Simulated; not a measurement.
**One elementary step**

Start structure (CH7GaS, closed shell), relaxed at PBE0-D4/def2-TZVP:

```
10
angstrom
Ga -0.8956 0.4362 0.5206
C 0.2222 0.9438 -1.0366
H -2.2848 -0.2750 0.2769
H -0.6475 1.1403 1.9126
H 1.5813 -1.3155 1.1585
S 0.3219 -1.7798 1.2183
H -0.1546 1.8770 -1.4658
H 1.2637 1.1145 -0.7542
H 0.1916 0.1887 -1.8256
H 0.4017 -2.3302 -0.0048
```

The step: CH₅Ga ([CH3][GaH2]) + H₂S → GaH₃S ([SH][GaH2]) + CH₄; bonds formed: C2–H5; dative contacts that become bonds: Ga1–S6; bonds broken: Ga1–C2, H5–S6. Basis: def2-TZVPP and def2-QZVPP; cores frozen in the correlated methods. Filled d shells of the heavier atoms are correlated. The def2 sets are not built for correlating such inner shells, so the correlated values are less sure here. Extrapolation: Hartree–Fock as exp(−7.88 √X), correlation as X^−2.97. Energies below are by CCSD(T) at an estimated basis limit (MP2 extrapolated from triple and quadruple zeta, plus CCSD(T) − MP2 in triple zeta).

**Question.** What are the electronic barrier and the energy of the step, from the start structure to the end structure? (An estimate is asked for; the value comes from the calculation.)

**Answer.** The calculation gives: Barrier 0.929 eV; step energy -0.881 eV (downhill); reverse barrier, their difference, 1.810 eV. Barrier and step energy count from the start structure, the reverse barrier from the end structure.

The saddle point: One imaginary mode of 1141i cm⁻¹.
```csv
pair,start (Å),saddle (Å),end (Å)
Ga1–S6,2.62,2.47,2.20
C2–H5,3.43,1.53,1.09
Ga1–C2,1.98,2.15,3.29
H5–S6,1.34,1.61,3.39
```

Zero-point energy (harmonic, PBE0-D4): ZPE is 1.822 eV at the start and 1.764 eV at the saddle, so the barrier goes from 0.929 to 0.871 eV.

First-order rate constant out of the start structure at 298 K by transition-state theory, with harmonic vibrational free energies alone and no tunnelling: ΔA‡ = 0.916 eV, so k = (kB T/h) exp(−ΔA‡/kB T) ≈ 10^-3 s⁻¹ (an order of magnitude at best: rotation, the number of equivalent paths and anharmonicity are left out).

No T1 diagnostic of these runs exceeds 0.013.

Exchanges of this kind with a chalcogen hydride build sulfide and selenide films.

Labels in which every atom is bracketed show which atoms are joined, not bond orders.

For scale, one of the runs: CCSD(T)/def2-TZVPP, 219 basis functions, launched by `dft run in.yaml --threads 4 --pin off --events-out ev --progress --plain --max-ram 9574MiB`. Hardware: 4 CPU threads of an Arm Neoverse V2, shared host. Wall time 73 s; peak host memory 3.1 GiB.
